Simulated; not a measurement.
# Reading a saddle point

A first-order saddle point of CH5AlOS, singlet, PBE0-D4/def2-TZVP, with one imaginary mode of 943i cm⁻¹:

```xyz
9
angstrom
Al -0.3534 -0.0018 -0.4737
O -0.5352 -1.6256 0.4265
S -1.9803 -0.5283 -1.6620
H -1.4216 -1.6107 -0.3305
C 1.0536 1.2016 0.0857
H -0.7827 -1.7647 1.3458
H 0.8833 1.5591 1.1054
H 1.1124 2.0726 -0.5699
H 2.0239 0.6978 0.0726
```

Program: an electronic-structure code. Basis: def2-TZVPP and def2-QZVPP. Cores are frozen in the correlated methods. Extrapolation: Hartree–Fock as exp(−7.88 √X), correlation as X^−2.97.

Which contacts change along the imaginary mode, and what lies on either side? (A judgement: the text doesn't fix the answer.)

Computed: The step is CH₅AlOS ([CH3][Al]([OH])[SH]) → CH₃AlS ([CH3][Al][S]) + H₂O (still joined by a long Al–O bond), with the molecules in contact on both sides. Shortening one way: O2–H4; lengthening the same way: Al1–O2, S3–H4.
```tsv
pair	one side (Å)	saddle (Å)	other side (Å)
O2–H4	2.95	1.17	0.99
Al1–O2	1.70	1.87	1.97
S3–H4	1.34	1.80	2.43
```

Which side is lower, and how far does the saddle lie above each? (Judge from chemistry; the value comes from the calculation.)

By the calculation: The side with Al1–O2, S3–H4 short is lower by 32.85 kcal/mol; the saddle lies 37.16 kcal/mol above it and 4.31 kcal/mol above the other (CCSD(T) at an estimated basis limit (MP2 extrapolated from triple and quadruple zeta, plus CCSD(T) − MP2 in triple zeta); electronic energies).

No T1 diagnostic of these runs exceeds 0.015.

Labels in which every atom is bracketed show which atoms are joined, not bond orders.

For scale, one of the runs: CCSD(T)/def2-TZVPP, 216 basis functions, launched by `dft run in.yaml --threads 4 --pin off --events-out ev --progress --plain --max-ram 9574MiB`. The run took 55 s on 4 CPU threads of an Intel Xeon Platinum 8488C (shared host), with 3 GiB of host memory at its peak.
